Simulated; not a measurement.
Bond length: PBE against PBE0 for 7 species with Si–Si bonds (Å; each level at its own relaxed geometries; where no basis is named, def2-TZVP; DFT functionals carry a dispersion term only where D3 is named).

```json
[
 {"species": "H8O2Si3 (SMILES O[Si@@H]([SiH3])O[SiH3]), singlet", "quantity": "mean Si–Si bond", "PBE": "2.356", "PBE0": "2.347", "PBE − PBE0": "+0.009"},
 {"species": "F2H4OSi2 (SMILES O[Si@@H](F)[SiH2]F), singlet", "quantity": "mean Si–Si bond", "PBE": "2.369", "PBE0": "2.358", "PBE − PBE0": "+0.010"},
 {"species": "F3H5Si3 (SMILES F[SiH](F)[Si@H](F)[SiH3]), singlet", "quantity": "mean Si–Si bond", "PBE": "2.361", "PBE0": "2.351", "PBE − PBE0": "+0.010"},
 {"species": "FH5OSi2 (SMILES O[SiH2][SiH2]F), singlet", "quantity": "mean Si–Si bond", "PBE": "2.364", "PBE0": "2.354", "PBE − PBE0": "+0.010"},
 {"species": "Cl2H4OSi2 (SMILES O[Si]([SiH3])(Cl)Cl), singlet", "quantity": "mean Si–Si bond", "PBE": "2.341", "PBE0": "2.331", "PBE − PBE0": "+0.010"},
 {"species": "CH9NSi2 (SMILES C[SiH2][SiH2]N), singlet", "quantity": "mean Si–Si bond", "PBE": "2.354", "PBE0": "2.345", "PBE − PBE0": "+0.008"},
 {"species": "Ge2H4Si2, bonds 2 Ge–H, 4 Ge–Si, 3 H–Si, 1 Si–Si (C1), singlet", "quantity": "mean Si–Si bond", "PBE": "2.391", "PBE0": "2.385", "PBE − PBE0": "+0.006"}
]
```

Over these rows PBE lies above PBE0 in 7 and below it in 0. Mean signed difference +0.009 Å (median +0.010), mean absolute 0.009 Å. Range: +0.006 (Ge2H4Si2, bonds 2 Ge–H, 4 Ge–Si, 3 H–Si, 1 Si–Si (C1), singlet) to +0.010 (F2H4OSi2 (SMILES O[Si@@H](F)[SiH2]F), singlet); nearest: Ge2H4Si2, bonds 2 Ge–H, 4 Ge–Si, 3 H–Si, 1 Si–Si (C1), singlet.

PBE0 is itself an approximate functional, so these are differences between two approximations. How the rows were picked: each rests on the lowest structure that PBE0 found for a species, here main-group singlets alone whose bonds of this kind lie within 0.06 Å of each other, and only if it has the bonds drawn (isomer and cluster sets apart). 65 such values of this class stand on points that pass the checks (modes over 15 cm⁻¹, clear bonding, no singlet with degenerate open orbitals and, where defined, T1 under 0.022 for singlets or 0.03 for open shells and <S²> within 0.1 of the pure value); species with a large T1 in CCSD(T) are not taken. For 64 of them PBE reaches like points (same bonds, angles within 12°, torsions within 30°, angle sums at three-coordinate atoms within 8°) that pass too; the other 1 are left out, so the spread may be understated. These 7, one a species, are a random draw from those not tabulated elsewhere. Differences are taken before rounding.
